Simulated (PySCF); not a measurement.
# Peak assignment

Bonds: In1-N2, In1-Cl18, In1-Cl19, In1-Cl20, N2-C3, C3-C4, C3-C5, C3-C6. N2 carries H7, H8; C4 carries H9, H10, H11; C5 carries H12, H13, H14; C6 carries H15, H16, H17.

Gas phase, one conformer, scalar relativity only through the core potential, fast rotation and ring inversion assumed for equivalent nuclei. Coordinates at the PBE0-D3(BJ)/def2-SVP level; σ from GIAO-PBE0/pcSseg-1 (def2-TZVP on In); PySCF.

Shifts are taken against calculated references (same method and geometry level): 13C, 1H vs TMS.

**Question.** Assign these signals to the numbered atoms. 13C{1H} NMR (computed): δ 52.6 (C), 32.6 (CH3).

**Answer.** 
52.6 → C3, carbon bonded to 3 C, N
32.6 → C4/C5/C6, carbon bonded to C, 3 H

**Question.** Assign these signals to the numbered atoms. 1H NMR (300 MHz, computed): δ 1.88 (br s, 2H), 1.43 (s, 9H).

**Answer.** 
```tsv
δ (ppm)	atoms	environment	reason
1.88	H7/H8	hydrogen on a nitrogen bonded to C, In	–
1.43	H9/H10/H11/H12/H13/H14/H15/H16/H17	hydrogen on a carbon bonded to C	–
```

In is described by an effective core potential, so it has no shielding of its own here; spin–orbit effects on the atoms bonded to it, which can be large, are absent, and the values of these neighbours are rough. Exchangeable OH/NH protons stand at their gas-phase positions; hydrogen bonding in a real sample shifts them, mostly to higher δ. Shifts are as computed, not scaled to solution data. Of 1309 compounds with measured shifts, 239 miss one by over three times the rms of a fit or turn the order of signals round; such compounds aren't used in these exercises. The averaged Cl atoms aren't alike in the static structure (σ from 941 to 959 ppm); the average presumes fast exchange among these sites.

The PBE0/pcSseg-1 In:def2-TZVP NMR shielding run behind this (20 atoms in its input) took 3.5 min on one thread of Intel Xeon at 2.5 GHz, with a peak memory of 1.5 GiB. The host was shared with other jobs.
